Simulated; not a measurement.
All-electron atom: the astatine ion At45+ in [Kr] 4d4.

Method: Dirac Kohn-Sham, exchange-only PBE, spin-unpolarised, spherical densities, finite nucleus; open shells fill j = l - 1/2 first; Fermi nuclear charge, rms radius 5.5391 fm; computed with a radial shooting solver on a logarithmic mesh with Libxc functionals.

Energy parts (eV):
| part | energy |
|---|---|
| total | -586698.21 |
| kinetic | 698505.19 |
| electron-nucleus | -1402262.72 |
| Hartree | 125905.35 |
| exchange | -8846.03 |

Orbitals (lengths in bohr, moments of r in powers of bohr; r(max) is where P^2 peaks):
[
 {"orbital": "1s1/2", "occ.": "2", "eigenvalue (eV)": "-97835.29", "<r>": "0.01529", "<r^2>": "0.0003254", "r(max)": "0.009301", "<1/r>": "107.1"},
 {"orbital": "2s1/2", "occ.": "2", "eigenvalue (eV)": "-19494.25", "<r>": "0.06357", "<r^2>": "0.004852", "r(max)": "0.05456", "<1/r>": "26.68"},
 {"orbital": "2p1/2", "occ.": "2", "eigenvalue (eV)": "-18840.32", "<r>": "0.05194", "<r^2>": "0.003392", "r(max)": "0.03964", "<1/r>": "26.64"},
 {"orbital": "2p3/2", "occ.": "4", "eigenvalue (eV)": "-16239.52", "<r>": "0.06122", "<r^2>": "0.004565", "r(max)": "0.04770", "<1/r>": "20.81"},
 {"orbital": "3s1/2", "occ.": "2", "eigenvalue (eV)": "-6333.430", "<r>": "0.1637", "<r^2>": "0.03078", "r(max)": "0.1529", "<1/r>": "9.879"},
 {"orbital": "3p1/2", "occ.": "2", "eigenvalue (eV)": "-6041.567", "<r>": "0.1543", "<r^2>": "0.02781", "r(max)": "0.1421", "<1/r>": "9.788"},
 {"orbital": "3p3/2", "occ.": "4", "eigenvalue (eV)": "-5440.799", "<r>": "0.1704", "<r^2>": "0.03367", "r(max)": "0.1579", "<1/r>": "8.266"},
 {"orbital": "3d3/2", "occ.": "4", "eigenvalue (eV)": "-4971.640", "<r>": "0.1475", "<r^2>": "0.02542", "r(max)": "0.1221", "<1/r>": "8.148"},
 {"orbital": "3d5/2", "occ.": "6", "eigenvalue (eV)": "-4844.521", "<r>": "0.1523", "<r^2>": "0.02698", "r(max)": "0.1264", "<1/r>": "7.819"},
 {"orbital": "4s1/2", "occ.": "2", "eigenvalue (eV)": "-2862.454", "<r>": "0.3333", "<r^2>": "0.1252", "r(max)": "0.3275", "<1/r>": "4.641"},
 {"orbital": "4p1/2", "occ.": "2", "eigenvalue (eV)": "-2733.729", "<r>": "0.3292", "<r^2>": "0.1230", "r(max)": "0.3223", "<1/r>": "4.563"},
 {"orbital": "4p3/2", "occ.": "4", "eigenvalue (eV)": "-2543.330", "<r>": "0.3536", "<r^2>": "0.1416", "r(max)": "0.3481", "<1/r>": "4.045"},
 {"orbital": "4d3/2", "occ.": "4", "eigenvalue (eV)": "-2340.440", "<r>": "0.3414", "<r^2>": "0.1335", "r(max)": "0.3311", "<1/r>": "3.923"},
 {"orbital": "4d5/2", "occ.": "0", "eigenvalue (eV)": "-2300.601", "<r>": "0.3482", "<r^2>": "0.1387", "r(max)": "0.3381", "<1/r>": "3.811"}
]

The highest occupied level is 4d3/2 at -2340.4 eV. The density falls to 0.001 e/bohr^3 at r = 0.94 bohr. Summed over all electrons, <r^2> = 2.148 bohr^2, which gives a Langevin (diamagnetic) susceptibility term of -1.7 x 10^-6 cm^3/mol. For comparison, the ionisation energy in NIST's Atomic Spectra Database is 2373 eV (theoretical). In exact Kohn-Sham theory the highest level is minus the ionisation energy, but local and semilocal functionals leave it too shallow, through self-interaction and a potential that decays too fast; potentials with the right tail come closer. The electron density at the nucleus is 3.506e+06 e/bohr^3.

Beside tabulated values, note that spin-unpolarised runs miss the spin-polarisation part of the exchange energy of open shells.

Cost: the run behind this needed 0.1 s of wall time on one thread (processor not recorded).
